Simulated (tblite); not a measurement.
Compound: C5H2O3.
SMILES with atom numbers: `[O:1]=[c:2]1[cH:3][cH:4][c:5](=[O:6])[c:7]1=[O:8]` (hydrogens: H9 on C3; H10 on C4)

Computed with GFN2-xTB (tblite), gas phase: L-BFGS steps from a force-field or distance-geometry start until the largest atomic force falls under 0.01 eV/Å.

Geometry at step 7:
```
atom  x, y, z in Å
O1      2.4573   -0.2877   -0.0953
C2      1.2616   -0.1556   -0.0506
C3      0.2189   -1.2087    0.0428
C4     -1.0197   -0.6879    0.0741
C5     -0.9942    0.7972    0.0005
O6     -1.9271    1.5568    0.0063
C7      0.4954    1.1789   -0.0788
O8      0.9550    2.2802   -0.1447
H9      0.5227   -2.2475    0.0831
H10    -1.9611   -1.2211    0.1400
```

Problem. Give the atomic forces at this geometry.

Solution. 
```csv
atom,Fx (eV/Å),Fy (eV/Å),Fz (eV/Å)
O1,-0.340,-0.067,0.017
C2,0.149,0.022,-0.011
C3,0.131,0.085,0.014
C4,0.062,0.042,-0.027
C5,-0.158,-0.012,0.028
O6,0.195,-0.232,-0.006
C7,-0.049,0.005,-0.001
O8,0.025,0.015,-0.003
H9,-0.237,0.112,-0.005
H10,0.221,0.029,-0.007
```

The largest, 0.35 eV/Å, acts on O1; the rms over all components is 0.117 eV/Å. The forces sum to zero within rounding, as they must for an isolated molecule in no field.

Problem. Give the force on O1 in Eh/bohr and in nN.

Solution. 0.347 eV/Å ÷ 51.422 = 0.00675 Eh/bohr, and 0.347 eV/Å × 1.602 = 0.56 nN.

Problem. How far is this geometry from the end of the optimisation?

Solution. 0.011 eV above it, and 0.017 Å rms away after alignment. The bonds farthest from their final lengths, with half the difference of the two atoms' forces along the bond (positive lengthens):

```json
{"bond": "C4–C5", "now (Å)": "1.487", "final (Å)": "1.479", "force along bond (eV/Å)": "-0.03"}
{"bond": "C4–H10", "now (Å)": "1.084", "final (Å)": "1.078", "force along bond (eV/Å)": "-0.07"}
{"bond": "C2–C3", "now (Å)": "1.485", "final (Å)": "1.479", "force along bond (eV/Å)": "-0.02"}
{"bond": "C3–H9", "now (Å)": "1.083", "final (Å)": "1.078", "force along bond (eV/Å)": "-0.06"}
{"bond": "O1=C2", "now (Å)": "1.204", "final (Å)": "1.200", "force along bond (eV/Å)": "-0.24"}
{"bond": "C3–C4", "now (Å)": "1.344", "final (Å)": "1.340", "force along bond (eV/Å)": "+0.02"}
```

The angle farthest from its final value is C4–C3–H9, 129.0° against 126.5°.

What follows is the cost of the whole relaxation. The run took under 0.1 s wall on one thread of an Arm Neoverse V1, no GPU, shared host with 32 logical CPUs at a one-minute load of 18.
